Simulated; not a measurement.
Kinetic energies: the exact non-interacting value of the Kohn-Sham orbitals and orbital-free approximations, as 100 (|E| - |E exact|)/|E exact|, negative where the magnitude is too small. Species: Mo [Kr] 4d5 5s1; Tc2+ [Kr] 4d5. Calculated with a radial shooting solver on a logarithmic mesh with Libxc functionals: non-relativistic Kohn-Sham, exchange-only B88, spin-polarised, spherical densities, point nucleus. Every spin shell is full or empty, so the densities are truly spherical. Functionals are evaluated on that one density, not self-consistently.

functional            Mo     Tc2+
exact (hartree)  3975.61  4204.09
Thomas-Fermi       -5.57    -5.53
von Weizsacker    -55.96   -56.29
TF + vW/5          +3.23    +3.21
LC94               +0.07    +0.08
Perdew 92          -0.67    -0.67
Thakkar            -0.50    -0.51
PG1               +16.18   +16.05
Ernzerhof          -0.37    -0.37

Two timed runs behind this took 0.21 s of wall time each, on one thread (processor not recorded).
